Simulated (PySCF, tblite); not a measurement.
Isomers of C3H11NOSi2, one GFN2-xTB conformer each. Single-point energies are computed at PBE0/pcSseg-1 (PySCF, gas phase, no added dispersion term), electronic only.

**Question.** Rank them by PBE0/pcSseg-1 energy, lowest first (kcal/mol).
A. `[CH3:1][C:2](=[O:3])[Si@:4]([CH3:5])([NH2:6])[SiH3:7]` with C1–C2–Si4–C5 -33°, C2–Si4–N6–H -171° and -31°
B. `[CH2:1]=[CH:2][CH2:3][NH:4][SiH2:5][O:6][SiH3:7]` with C1–C2–C3–N4 -120°, C2–C3–N4–Si5 -84°, C3–N4–Si5–O6 179°, N4–Si5–O6–Si7 60°
C. `[OH:1][SiH2:2][N:3]1[CH2:4][CH2:5][SiH2:6][CH2:7]1` with H–O1–Si2–N3 -54°, O1–Si2–N3–C4 164°, Si2–N3–C4–C5 -147°, N3–C4–C5–Si6 -37°, C4–C5–Si6–C7 11°, C5–Si6–C7–N3 16°
D. `[CH2:1]=[C:2]([CH3:3])[Si@H:4]([NH2:5])[O:6][SiH3:7]` with C1–C2–Si4–N5 129°, C2–Si4–N5–H -165° and 57°, C2–Si4–O6–Si7 42°
E. `[OH:1][Si@@H:2]1[CH2:3][SiH2:4][CH2:5][CH2:6][NH:7]1` with H–O1–Si2–C3 59°, O1–Si2–C3–Si4 -162°, Si2–C3–Si4–C5 47°, C3–Si4–C5–C6 -57°, Si4–C5–C6–N7 63°
F. `[SiH3:1][O:2][SiH2:3][NH:4][CH:5]1[CH2:6][CH2:7]1` with Si1–O2–Si3–N4 53°, O2–Si3–N4–C5 45°, Si3–N4–C5–C6 117°

**Answer.** E (0.0), D (5.4), B (23.0), C (23.7), F (25.0), A (39.4).

As drawn, the lowest has an O–H bond and an Si–O bond, which the highest lacks; the highest has a C=O bond and an Si–Si bond, which the lowest lacks. Neighbours under 2.5 kcal/mol apart (C=CCN[SiH2]O[SiH3] and O[SiH2]N1CC[SiH2]C1; O[SiH2]N1CC[SiH2]C1 and [SiH3]O[SiH2]NC1CC1) can change places with a better method, another conformer or zero-point energy. GFN2-xTB itself gives, in the same order: 33.0, 13.1, 6.5, 26.7, 0.0, 89.4. GFN2-xTB puts [SiH3]O[SiH2]NC1CC1 lowest instead; measured from each level's own lowest isomer, the values differ by up to 50.0 kcal/mol (CC(=O)[Si@](C)(N)[SiH3]: 89.4 against 39.4).

**Question.** Which frontier levels, dipoles and rotational constants go with these structures?

**Answer.** 
```tsv
SMILES	HOMO (eV, PBE0/pcSseg-1)	LUMO (eV)	dipole (D)	A, B, C (MHz)
O[Si@@H]1C[SiH2]CCN1	-6.80	0.74	1.85	2837, 1404, 1026
C=C(C)[Si@H](N)O[SiH3]	-7.36	0.07	1.38	2700, 1131, 871.4
C=CCN[SiH2]O[SiH3]	-6.88	0.18	1.04	5240, 624.8, 601.1
O[SiH2]N1CC[SiH2]C1	-6.39	0.68	1.77	3678, 1070, 907.6
[SiH3]O[SiH2]NC1CC1	-6.35	0.41	1.15	2976, 931.6, 771.1
CC(=O)[Si@](C)(N)[SiH3]	-6.60	-1.09	2.11	1842, 1237, 1155
```

**Question.** What happens when harmonic zero-point energies from GFN2-xTB frequencies are added?

**Answer.** 
| SMILES | ZPE (kcal/mol) | electronic (kcal/mol) | with ZPE (kcal/mol) |
| --- | --- | --- | --- |
| O[Si@@H]1C[SiH2]CCN1 | 86.0 | 0.0 | 0.0 |
| C=C(C)[Si@H](N)O[SiH3] | 82.5 | 5.4 | 1.9 |
| C=CCN[SiH2]O[SiH3] | 81.7 | 23.0 | 18.8 |
| O[SiH2]N1CC[SiH2]C1 | 84.6 | 23.7 | 22.3 |
| [SiH3]O[SiH2]NC1CC1 | 82.7 | 25.0 | 21.8 |
| CC(=O)[Si@](C)(N)[SiH3] | 82.8 | 39.4 | 36.2 |

The zero-point energies span 4.3 kcal/mol. The lowest isomer stays, but the order above it changes.

Wall times with 18 atoms in the input, where recorded: PBE0/pcSseg-1 NMR shielding in PySCF (6 runs), 32 to 61 s each. They ran on one thread of Arm Neoverse N1 or Arm Neoverse V1 (where recorded). The times give a sense of scale. Some hosts were shared, so the times are rough.
